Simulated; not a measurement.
Reactions of CH₅NSSn (`N=[C](S)[SnH3]`).

Calculated with an electronic-structure code (gas phase, PBE0-D4/def2-TZVP geometries, no zero-point term in ΔE). CBS: MP2 limit from def2 TZ/QZ plus the TZ coupled-cluster correction, frozen cores. This one scheme is used for every species. DFT in def2-TZVPP. B3LYP here is the variant with VWN-RPA as its local correlation; programs differ in this. def2 core potentials past Kr. For Br, I, Sn outer-core shells are correlated without core-valence functions, which leaves a few kJ/mol of doubt a bond. Scalar relativity is left out up to krypton. Each species was taken in one conformer, which may not be the lowest.

```json
{"reaction": "`N=[C](S)[SnH3]` + `N[SiH]([SiH3])S` → `N[SiH]([SiH3])[SnH3]` + `N=C(S)S`", "B3LYP-D4 (kcal/mol)": "12.4"}
{"reaction": "`N=[C](S)[SnH3]` + H₂S → `[SH][SnH3]` + `N=CS`", "B3LYP-D4 (kcal/mol)": "-19.7"}
{"reaction": "`N=[C](S)[SnH3]` + `COC=N` → `CO[C](=N)[SnH3]` + `N=CS`", "B3LYP-D4 (kcal/mol)": "3.0"}
{"reaction": "`N=[C](S)[SnH3]` + HBr → `[Br][SnH3]` + `N=CS`", "B3LYP-D4 (kcal/mol)": "-30.8"}
{"reaction": "`N=[C](S)[SnH3]` + `B[SiH2]F` → `F[SiH2][BH][SnH3]` + `N=CS`", "B3LYP-D4 (kcal/mol)": "-6.1"}
{"reaction": "`N=[C](S)[SnH3]` + HI → `N=C(S)I` + `[SnH4]`", "B3LYP-D4 (kcal/mol)": "4.3"}
{"reaction": "`N=[C](S)[SnH3]` + `N[SiH](O)F` → `N[SiH](F)[O][SnH3]` + `N=CS`", "B3LYP-D4 (kcal/mol)": "-15.2"}
{"reaction": "`N=[C](S)[SnH3]` + `FCS` → `FC[S][SnH3]` + `N=CS`", "B3LYP-D4 (kcal/mol)": "-19.5"}
{"reaction": "`N=[C](S)[SnH3]` + H₂O → `N=C(O)S` + `[SnH4]`", "B3LYP-D4 (kcal/mol)": "-2.5"}
```

Give the CCSD(T)/CBS values in the same order. (Estimate.)

Computed: 13.7, -19.1, 3.6, -30.4, -6.2, 6.1, -14.8, -19.1, 1.9 kcal/mol.

Largest T1 diagnostic: 0.015, for `N=[C](S)[SnH3]`.

Wall times of runs on species here (2 to 13 atoms): PBE0-D4/def2-TZVPP single point (22 runs), 0.2 to 7 s each; PBE0-D4/def2-TZVP vibrational analysis (17 runs), 0.8 s to 2.1 min each. They ran on 2 to 4 threads of various AMD EPYC, Arm Neoverse and Intel Xeon processors (where recorded). Some hosts were shared, and the program was a development build.
